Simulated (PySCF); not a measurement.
Structure with atom numbers: `[CH2+:1][c:2]1[cH:3][cH:4][cH:5][c:6]([C:7]([F:8])([F:9])[F:10])[cH:11]1`; H(Xn) means a hydrogen on atom n.

Geometry: PBE0-D3(BJ)/def2-SVP; GIAO shifts from PySCF 2.14, gas phase, non-relativistic, averaged over equivalent atoms.

At PBE0/pcSseg-1 (217 basis functions):
```
    atoms  δ (ppm)
       C1    216.9
       C5    175.2
       C3    165.6
      C11    157.6
       C6    147.1
       C2    146.0
       C4    141.8
       C7    124.4
F8/F9/F10    -77.7
    H(C1)     9.58
    H(C5)     9.46
   H(C11)     8.97
    H(C3)     8.87
    H(C4)     8.65
```

Scale: ¹³C (σ = 184.41 ppm), ¹H (σ = 31.27 ppm) against TMS; ¹⁹F (σ = 177.25 ppm) against CFCl3 (reference shieldings calculated alike).

**Question.** What do these become at WP04/pcSseg-2?

**Answer.** 
| atoms | δ at WP04/pcSseg-2 | change |
| --- | --- | --- |
| C1 | 213.1 | -3.8 |
| C5 | 178.8 | +3.6 |
| C3 | 168.8 | +3.2 |
| C11 | 161.7 | +4.1 |
| C6 | 152.4 | +5.3 |
| C2 | 151.0 | +5.0 |
| C4 | 145.0 | +3.2 |
| C7 | 133.3 | +8.9 |
| F8/F9/F10 | -73.9 | +3.8 |
| H(C1) | 9.10 | -0.48 |
| H(C5) | 9.18 | -0.28 |
| H(C11) | 8.79 | -0.18 |
| H(C3) | 8.62 | -0.25 |
| H(C4) | 8.32 | -0.33 |

Referencing at the same level of theory: ¹³C (σref 172.10), ¹H (σref 31.61) against TMS; ¹⁹F (σref 177.34) against CFCl3.

The largest change is at C7 (CF3 carbon). Cost: 480 basis functions. The order of the carbon signals is the same at both levels.

Unscaled 19F shifts against computed CFCl3 carry errors that often reach 10 to 50 ppm.

Wall-clock times with 17 atoms in the input: PBE0/pcSseg-1 NMR shielding, 47 s; WP04/pcSseg-2 NMR shielding, 2.2 min. They ran on 2 threads of Intel Xeon. Each time covers all that its run computed. The hosts were shared with other jobs.
